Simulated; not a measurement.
C2H9BTe⁺, that is B(TeMe2)H3 with one electron fewer. Charge 1, multiplicity 2. Geometry B3LYP-D4/def2-SVP, that of the neutral singlet.

```xyz
13

B    -0.211    1.077   -1.679
Te   -0.966   -0.573   -0.229
C    -0.758    0.544    1.612
C     0.906   -1.630    0.011
H     0.175    1.118    1.548
H    -0.752   -0.143    2.468
H    -1.615    1.228    1.676
H     1.704   -0.880    0.083
H     0.865   -2.264    0.906
H     1.051   -2.245   -0.886
H    -1.139    1.867   -1.665
H    -0.073    0.459   -2.718
H     0.813    1.441   -1.127
```

In the def2 sets Te takes a core potential; there is no spin–orbit coupling.

**Question.** Estimate the α-spin orbital energies around the gap (eV) with PBE-D4/def2-TZVP, r2SCAN-D4/def2-TZVP, PBE0-D4/def2-TZVP.

**Answer.** 
```
orbital  PBE-D4/def2-TZVP  r2SCAN-D4/def2-TZVP  PBE0-D4/def2-TZVP
 HOMO−5            -15.42               -15.84             -17.01
 HOMO−4            -14.15               -14.47             -15.44
 HOMO−3            -13.85               -14.15             -15.10
 HOMO−2            -12.69               -13.12             -13.90
 HOMO−1            -12.55               -12.85             -13.84
   HOMO            -12.41               -12.73             -13.75
   LUMO             -7.25                -7.08              -6.40
 LUMO+1             -6.62                -6.41              -5.75
 LUMO+2             -5.41                -4.96              -4.43
 LUMO+3             -4.09                -3.33              -3.27
 LUMO+4             -3.05                -2.37              -2.20
 LUMO+5             -2.85                -2.34              -2.02
 β HOMO            -12.33               -12.66             -13.63
 β LUMO            -11.74               -11.53             -10.92
```

Wall-clock times with 13 atoms in the input: PBE-D4/def2-TZVP single point, 3 s; PBE0-D4/def2-TZVP single point, 4.8 s; r2SCAN-D4/def2-TZVP single point, 6.5 s. They ran on 4 threads of Arm Neoverse V2. Launch command: `dft run in.yaml --threads 4 --pin off --events-out ev --progress --plain --max-ram 3916MiB`. The times give a sense of scale, and aren't a controlled comparison. The hosts were shared with other jobs. The program was a development build.
